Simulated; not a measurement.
Reactions of C₂H₄AlCl, SMILES `[Cl][Al]1[CH2][CH2]1`.

Isolated molecules relaxed with PBE0-D4/def2-TZVP; ΔE leaves out vibrations. CBS: MP2 limit from def2 TZ/QZ plus the TZ coupled-cluster correction, frozen cores. This one scheme is used for every species, atoms too. Open shells (•) are unrestricted, without spin–orbit coupling. Spin–orbit coupling would lower the free atoms: a little for Al, C, Cl. Elements past krypton have def2 core potentials. Bonds to I, W are less sure, by a few kJ/mol each and by 10 to 20 or more in all where they break to atoms, as the def2 sets lack core-valence functions. One conformer a species, not always the lowest.

Q: Order these by ΔE at CCSD(T)/CBS, lowest first. (Best estimate.)
A. `[Cl][Al]1[CH2][CH2]1` → Al• + 2 C• + Cl• + 4 H•
B. `[Cl][Al]1[CH2][CH2]1` → `C=[CH][AlH][Cl]`
C. `[Cl][Al]1[CH2][CH2]1` + H₂O → `[OH][Al]1[CH2][CH2]1` + HCl
D. `[Cl][Al]1[CH2][CH2]1` + `[NH2][W]([OH])(=[S])=[S]` → `[NH2][Al]1[CH2][CH2]1` + `[OH][W](=[S])(=[S])[Cl]`
E. `[Cl][Al]1[CH2][CH2]1` + `C[SiH](C)[AlH2]` → `[CH2]1[CH2][AlH]1` + `C[SiH](C)[AlH][Cl]`
F. `[Cl][Al]1[CH2][CH2]1` + `F[CH]([SiH3])[AlH][SiH3]` → `[SiH3][AlH][Al]1[CH2][CH2]1` + `FC([SiH3])Cl`
G. `[Cl][Al]1[CH2][CH2]1` + HI → `[I][Al]1[CH2][CH2]1` + HCl
H. `[Cl][Al]1[CH2][CH2]1` → `[AlH2]/[CH]=C/Cl`

A: B (-23.2 kcal/mol), E (-5.1 kcal/mol), G (0.0 kcal/mol), D (+5.6 kcal/mol), C (+7.7 kcal/mol), H (+28.9 kcal/mol), F (+39.8 kcal/mol), A (+677.4 kcal/mol).

Largest T1 diagnostic: 0.022, for `[NH2][W]([OH])(=[S])=[S]`.

Wall-clock times of runs on species here (2 to 13 atoms): PBE0-D4/def2-TZVP relaxation (17 runs), 0.65 s to 1.7 min each; PBE0-D4/def2-TZVP vibrational analysis (15 runs), 0.8 s to 3.7 min each. They ran on 2 to 4 threads of various AMD EPYC, Arm Neoverse and Intel Xeon processors (where recorded). Some hosts were shared, so the times are rough. The program was a development build.
